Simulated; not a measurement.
Values are calculated unless marked as measured or tabulated.
All-electron atom: the cobalt ion Co+ in [Ne] 3s1.75 3p6 3d8 4s0.25 (fractional occupations, a model configuration).

Level of theory: scalar-relativistic Kohn-Sham, BLYP, spin-polarised, spherical densities, point nucleus; open shells are filled with parallel spins first (a radial shooting solver on a logarithmic mesh with Libxc functionals).

Energy parts (Ry):
| part | energy |
|---|---|
| total | -2784.83116 |
| kinetic | 2820.89016 |
| electron-nucleus | -6661.41193 |
| Hartree | 1174.99329 |
| exchange-correlation | -119.30268 |

Orbitals (lengths in bohr, moments of r in powers of bohr; <r^-3> diverges for s and p1/2):
orbital,occ.,eigenvalue (Ry),<1/r>,<r^-3>,<r>,<r^2>
1s up,1,-558.6965,27.03,-,0.05619,0.004246
1s down,1,-558.6844,27.03,-,0.05619,0.004246
2s up,1,-66.44530,5.812,-,0.2556,0.07711
2s down,1,-66.36304,5.816,-,0.2554,0.07699
2p up,3,-56.97747,5.706,549.8,0.2250,0.06218
2p down,3,-56.91226,5.710,550.5,0.2248,0.06206
3s up,1,-7.95157,1.830,-,0.7756,0.6955
3s down,0.75,-7.76193,1.824,-,0.7777,0.6997
3p up,3,-5.26118,1.683,68.93,0.8195,0.7941
3p down,3,-5.07822,1.676,68.25,0.8233,0.8024
3d up,5,-1.06434,1.266,5.708,1.090,1.604
3d down,3,-0.90940,1.231,5.446,1.141,1.791
4s up,0.25,-0.88206,0.4825,-,2.685,8.278
4s down,0,-0.83598,0.4692,-,2.755,8.728
4p up,0,-0.51071,0.3677,3.127,3.473,13.98
4p down,0,-0.48331,0.3537,2.810,3.598,15.01

The highest occupied level is 4s up at -12.001 eV. Summed over all electrons, <r^2> = 22.01 bohr^2, which gives a Langevin (diamagnetic) susceptibility term of -17.4 x 10^-6 cm^3/mol. Spin moment in Bohr magnetons: 2.5.

Timing: the calculation behind this took 0.29 s (wall time) on one thread (processor not recorded).
